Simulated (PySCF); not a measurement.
Excited states between 380 and 750 nm. Vertical TDDFT excitations of isolated species (PySCF; the level stands beside each; core orbitals frozen in the response), one conformer each, no solvent. Relativistic effects are left out although some hold elements past zinc.

1. `[H]/P=P\C(=O)OC`
2. `C=CC(=O)C#N`
3. `C=CC1=COC(C)=P1`
4. `COC1=CC(=O)[C@H]1F`
5. `C(C)C(F)(C(Cl)=O)F`
6. `N#CCC=C=O`
7. `S=C=[Se]`
8. `CC(=S)C(F)F`

Q: For which of them does the calculation put a singlet between 380 and 750 nm?

A: 1 and 8.

1. (B3LYP/def2-SVPD on a GFN2-xTB geometry) 417 nm (f 0.000); 342 nm (f 0.006); 295 nm (f 0.131); 287 nm (f 0.002); 242 nm (f 0.034). S1 lies in the visible range (380 to 750 nm), at 417 nm, dark in the vertical dipole picture (f under 0.0005); light of that wavelength is violet, and its complementary colour is yellow-green; a Tamm–Dancoff triplet lies at 598 nm, without intensity as long as spin–orbit coupling is left out.
2. (B3LYP/def2-SVPD on a GFN2-xTB geometry) 358 nm (f 0.000); 240 nm (f 0.214); 227 nm (f 0.000); 201 nm (f 0.093); 193 nm (f 0.005). No computed singlet lies in the visible range (380 to 750 nm); the lowest, at 358 nm, stands 0.20 eV above its violet end (3.26 eV); a Tamm–Dancoff triplet lies at 417 nm, without intensity as long as spin–orbit coupling is left out.
3. (CAM-B3LYP/def2-SVPD on a GFN2-xTB geometry) 248 nm (f 0.134); 234 nm (f 0.000); 222 nm (f 0.102); 209 nm (f 0.012); 205 nm (f 0.001).
4. (PBE0/def2-SVPD on a GFN2-xTB geometry) 290 nm (f 0.000); 214 nm (f 0.002); 196 nm (f 0.375); 184 nm (f 0.008); 175 nm (f 0.011).
5. (PBE0/def2-SVPD on a GFN2-xTB geometry) 254 nm (f 0.002); 202 nm (f 0.002); 183 nm (f 0.026); 170 nm (f 0.010); 164 nm (f 0.004).
6. (B3LYP/def2-SVPD on a PBE0-D3(BJ)/def2-SVP geometry) 342 nm (f 0.000); 206 nm (f 0.021); 188 nm (f 0.001); 188 nm (f 0.005); 184 nm (f 0.004). No computed singlet lies in the visible range (380 to 750 nm); the lowest, at 342 nm, stands 0.36 eV above its violet end (3.26 eV); a Tamm–Dancoff triplet lies at 380 nm, without intensity as long as spin–orbit coupling is left out.
7. (CAM-B3LYP/def2-SVPD on a PBE0-D3(BJ)/def2-SVP geometry) 366 nm (f 0.000); 335 nm (f 0.000 summed over 2 states); 203 nm (f 1.041); 192 nm (f 0.000); 189 nm (f 0.014 summed over 2 states). No computed singlet lies in the visible range (380 to 750 nm); the lowest, at 366 nm, stands 0.12 eV above its violet end (3.26 eV); a Tamm–Dancoff triplet lies at 430 nm, without intensity as long as spin–orbit coupling is left out.
8. (CAM-B3LYP/def2-SVPD on a PBE0-D3(BJ)/def2-SVP geometry) 507 nm (f 0.000); 209 nm (f 0.275); 201 nm (f 0.000); 186 nm (f 0.098); 182 nm (f 0.000). S1 lies in the visible range (380 to 750 nm), at 507 nm, dark in the vertical dipole picture (f under 0.0005); light of that wavelength is green, and its complementary colour is purple; a Tamm–Dancoff triplet lies at 637 nm, without intensity as long as spin–orbit coupling is left out.

Wall-clock times: TDDFT B3LYP/def2-SVPD (3 runs, 9 to 10 atoms), 15 to 38 s each; TDDFT PBE0/def2-SVPD (2 runs, 13 atoms), 25 to 41 s each; TDDFT CAM-B3LYP/def2-SVPD (3 runs, 3 to 15 atoms), 15 to 57 s each. They ran on one thread of Arm Neoverse V1 (where recorded). The times give a sense of scale, and aren't a controlled comparison. Some hosts were shared with other jobs.
